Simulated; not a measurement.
Reactions of CH₅BN₂O, SMILES `N=C(O)BN`.

Computed with an electronic-structure code on PBE0-D4/def2-TZVP structures; ΔE is electronic, products minus reactants. CCSD(T)/CBS adds triple-zeta CCSD(T) − MP2 to the extrapolated MP2 energy (def2 sets, frozen cores). This one scheme is used for every species, atoms too. Functionals use def2-TZVPP. B3LYP here is the variant with VWN-RPA as its local correlation; programs differ in this. No spin–orbit coupling; open shells (•) take unrestricted orbitals. Spin–orbit coupling would lower the free atoms: a little for B, C, O. For Ge outer-core shells are correlated without core-valence functions, so the limit isn't a true one: a few kJ/mol of doubt a bond, and 10 to 20 or more in all where bonds break to atoms. Scalar relativity is left out up to krypton. One conformer a species, not always the lowest.

```csv
reaction,r2SCAN-D4 (kJ/mol),PBE-D4 (kJ/mol),B3LYP-D4 (kJ/mol)
`N=C(O)BN` + BH₃ → `BBN` + `N=CO`,30,24,33
`N=C(O)BN` + `C[N](C)[GeH3]` → `CN(C)BN` + `N=[C](O)[GeH3]`,-67,-68,-66
`N=C(O)BN` + BH₃ → `BBC(=N)O` + NH₃,165,158,170
`N=C(O)BN` + CH₃NH₂ → `CNBN` + `N=CO`,-80,-77,-81
`N=C(O)BN` + H₂O → `N=C(O)O` + `BN`,37,42,42
`N=C(O)BN` → B• + C• + 5 H• + 2 N• + O•,3981,4123,4002
`N=C(O)BN` → `N=COBN`,-84,-78,-87
`N=C(O)BN` + HCl → `N=C(Cl)BN` + H₂O,21,18,21
`N=C(O)BN` + CH₃OH → `COC(=N)O` + `BN`,21,28,27
`N=C(O)BN` + NH₃ → `NBN` + `N=CO`,-74,-70,-74
```

**Question.** Give the CCSD(T)/CBS values in the same order. (An estimate is asked.)

**Answer.** The program gave: 38, -61, 175, -76, 54, 3962, -84, 18, 34, -69 kJ/mol.

Largest T1 diagnostic: 0.015, for `BBC(=N)O`.

Wall times of runs on species here (2 to 14 atoms): PBE-D4/def2-TZVPP single point (20 runs), 0.25 to 3.7 s each; B3LYP-D4/def2-TZVPP single point (20 runs), 0.25 to 7.5 s each; PBE0-D4/def2-TZVP relaxation (20 runs), 0.65 to 63 s each; PBE0-D4/def2-TZVP vibrational analysis (19 runs), 0.8 s to 3.4 min each. They ran on 2 to 4 threads of various AMD EPYC and Arm Neoverse processors (where recorded). Some hosts were shared with other jobs. The program was a development build.
